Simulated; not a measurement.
Calculated with an electronic-structure code (gas phase, PBE0-D4/def2-TZVP geometries, no zero-point term in ΔE). CCSD(T)/CBS adds triple-zeta CCSD(T) − MP2 to the extrapolated MP2 energy (def2 sets, frozen cores). Functionals use def2-TZVPP. HSE06 is defined as in plane-wave codes. One conformer a species, not always the lowest.

Consider the cleavage of the B–Si bond: `B[SiH](C)CF` + `FC([SiH3])S` → `BSC(F)[SiH3]` + `C[SiH2]CF`.

`B[SiH](C)CF`:

Z-matrix (Å, degrees):
```
Si
C 1 1.873
C 1 1.901 2 109.7
B 1 2.010 2 115.2 3 -126.1
H 1 1.501 2 110.1 3 115.8
H 2 1.093 1 110.3 3 59.9
H 2 1.092 1 110.9 3 179.5
H 2 1.092 1 111.3 3 -59.9
F 3 1.398 1 109.4 2 -64.9
H 3 1.095 1 111.6 2 175.8
H 3 1.095 1 112.2 2 54.5
H 4 1.197 1 122.3 2 -25.5
H 4 1.197 1 120.7 2 157.7
```

`FC([SiH3])S`:

Z-matrix (Å, degrees):
```
C
Si 1 1.900
S 1 1.790 2 111.9
F 1 1.390 2 109.9 3 -125.3
H 1 1.095 2 111.0 3 116.2
H 2 1.485 1 110.0 3 174.0
H 2 1.485 1 107.8 3 54.0
H 2 1.483 1 108.4 3 -65.4
H 3 1.345 1 97.3 2 -44.0
```

`BSC(F)[SiH3]`:

```xyz
11

B    -1.497   -0.715    1.826
S    -1.070    0.606    0.746
C    -0.140   -0.189   -0.593
F    -0.944   -0.300   -1.717
Si    1.415    0.827   -1.021
H    -2.109   -0.419    2.805
H    -1.168   -1.834    1.578
H     0.111   -1.199   -0.258
H     2.321    0.789    0.154
H     2.074    0.213   -2.200
H     1.008    2.221   -1.320
```

`C[SiH2]CF`:

Z-matrix (Å, degrees):
```
C
Si 1 1.866
H 1 1.092 2 111.1
H 1 1.093 2 111.0 3 -120.4
H 1 1.092 2 110.1 3 119.9
C 2 1.896 1 110.5 3 -177.3
H 2 1.488 1 110.8 3 -56.7
H 2 1.491 1 111.4 3 64.3
F 6 1.395 2 110.1 1 56.9
H 6 1.096 2 111.3 1 -62.7
H 6 1.095 2 111.7 1 177.0
```

Problem. Is it downhill or uphill in electronic energy at CCSD(T)/CBS, and by how much? (Best estimate.)

Solution. Computed: Downhill: ΔE = -28.8 kcal/mol.

Problem. What do these levels give: PBE0-D4, r2SCAN0-D4, HSE06-D4, BHLYP-D4, CAM-B3LYP-D4, SCS-MP2/def2-QZVPP? (An estimate is asked.)

Solution. The program gave: PBE0-D4 -28.6, r2SCAN0-D4 -29.4, HSE06-D4 -28.7, BHLYP-D4 -28.8, CAM-B3LYP-D4 -29.1, SCS-MP2/def2-QZVPP -29.7 kcal/mol.

Largest T1 diagnostic among the species: 0.014.

Leaving LDA and LC-ωPBE aside and taking each functional with its dispersion term where it has one, the values, not all of them listed here, spread over 1.7 kcal/mol, from B2PLYP to ωB97X-V. LDA lies −1.4 kcal/mol from PBE without D4. At CCSD(T), def2-SVP lies −1.7 kcal/mol from the extrapolated value and def2-TZVPP −0.0 kcal/mol. In def2-TZVPP, CCSD(T) changes the Hartree–Fock value by −1.2 kcal/mol (the triples alone add −0.8 kcal/mol) and MP2 changes it by −3.0 kcal/mol.

Wall-clock times of runs on species here (9 to 13 atoms): LC-wPBE/def2-TZVPP single point (4 runs), 3.2 to 3.6 s each; BHLYP-D4/def2-TZVPP single point (4 runs), 3.7 to 4.2 s each; CCSD(T)/def2-SVP single point (4 runs), 3.7 to 8 s each; wB97X-V/def2-TZVPP single point (4 runs), 7 to 12 s each; PBE0-D4/def2-TZVP relaxation (4 runs), 26 to 64 s each; CCSD(T)/def2-TZVPP single point (4 runs), 95 s to 8.8 min each. They ran on 2 to 4 threads of Arm Neoverse V1 or Arm Neoverse V2 (where recorded). Some hosts were shared with other jobs. The program was a development build.
